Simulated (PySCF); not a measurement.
**Vertical excitation energies**

Compound: B(H2O)Me3, C₃H₁₁BO.
SMILES: `CB(C)(C)<-O`

Computed, not measured: TDDFT wB97X-D/def2-SVPD, vertical, gas phase, core orbitals frozen in the response (PySCF 2.14.0, density-fitted response routines). Geometry: PBE0-D3(BJ)/def2-SVP; no solvent, vibrations or thermal averaging.

```tsv
state	E (eV)	λ (nm)	f	main configurations (H = HOMO, L = LUMO)
S1	6.84	181.3	0.016	H→L (95%)
S2	7.03	176.3	0.022	H-1→L (96%)
S3	8.36	148.3	0.054	H→L+1 (59%), H-2→L (20%), H-1→L+2 (9%)
S4	8.44	147.0	0.0068	H→L+2 (57%), H-1→L+1 (32%)
S5	8.47	146.4	0.080	H-2→L (47%), H→L+1 (22%), H-1→L+2 (12%)
S6	8.51	145.7	0.071	H-1→L+1 (52%), H→L+2 (34%)
S7	8.73	142.1	0.073	H-1→L+2 (69%), H-2→L (13%)
S8	8.91	139.2	0.0056	H-3→L (70%), H-1→L+3 (14%)
S9	9.00	137.7	0.028	H→L+3 (36%), H→L+5 (25%), H→L+1 (11%)
S10	9.08	136.5	0.0020	H-1→L+5 (31%), H-1→L+3 (30%), H-3→L (12%)
```

Triplets, Tamm–Dancoff:

```json
{"state": "T1", "E (eV)": "6.76", "λ (nm)": "183.3", "main configurations (H = HOMO, L = LUMO)": "H→L (94%)"}
{"state": "T2", "E (eV)": "6.97", "λ (nm)": "177.9", "main configurations (H = HOMO, L = LUMO)": "H-1→L (95%)"}
{"state": "T3", "E (eV)": "8.11", "λ (nm)": "152.9", "main configurations (H = HOMO, L = LUMO)": "H→L+1 (48%), H-2→L (15%), H→L+5 (10%)"}
{"state": "T4", "E (eV)": "8.21", "λ (nm)": "151.0", "main configurations (H = HOMO, L = LUMO)": "H-2→L (57%)"}
```

The lowest singlet lies at 6.84 eV (181 nm, vacuum ultraviolet) and is weak; its leading configuration is HOMO→LUMO (95%). The strongest level in the table is S5 at 8.47 eV (146 nm, f = 0.080). Löwdin shares by element: HOMO carbon 52%, boron 24% (atoms not listed hold the other 24%); LUMO oxygen 29%, hydrogen 25% or more, boron 23% (atoms not listed hold the other 23%). Of the 10 states listed, 7 reach f = 0.01 and none stays under 0.0005. The oscillator strengths of these states sum to 0.359; summed over the whole spectrum of an exact calculation they would give the number of electrons, 42 (Thomas–Reiche–Kuhn). Orbital energies (eV): HOMO-3 -11.64, HOMO-2 -11.59, HOMO-1 -9.76, HOMO -9.68, LUMO 1.19, LUMO+1 2.81, LUMO+2 2.87. The vertical ionisation energy (ΔSCF) is 9.90 eV, 0.82 eV above S10. Only the lowest 10 singlets were computed, as vertical energies without vibronic structure.

Timing: the TDDFT wB97X-D/def2-SVPD run behind this (16 atoms in its input) took 79 s of wall time on one thread of Arm Neoverse V1, with a peak memory of 0.99 GiB. The host was shared, so the time is rough.
